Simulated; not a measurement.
Question: All-electron calculation, scalar-relativistic Kohn-Sham, r2SCAN, spin-unpolarised, spherical densities, finite nucleus; meta-GGA in the generalised Kohn-Sham scheme; Fermi nuclear charge, rms radius of each element as measured or else 0.836 A^(1/3) + 0.57 fm. Program: a radial shooting solver on a logarithmic mesh with Libxc functionals. Each species is in its NIST ground configuration. Rank Hs3+, Rf3+, Sg3+, Bh3+, Db3+ by mean radius of the outermost orbital (bohr), largest first.

Answer: Rf3+ 2.73, Hs3+ 2.37, Db3+ 2.05, Sg3+ 1.96, Bh3+ 1.89.

Run times: 10 timed runs behind this took 0.2 to 0.23 s of wall time each (median 0.22 s), on one thread (processor not recorded).
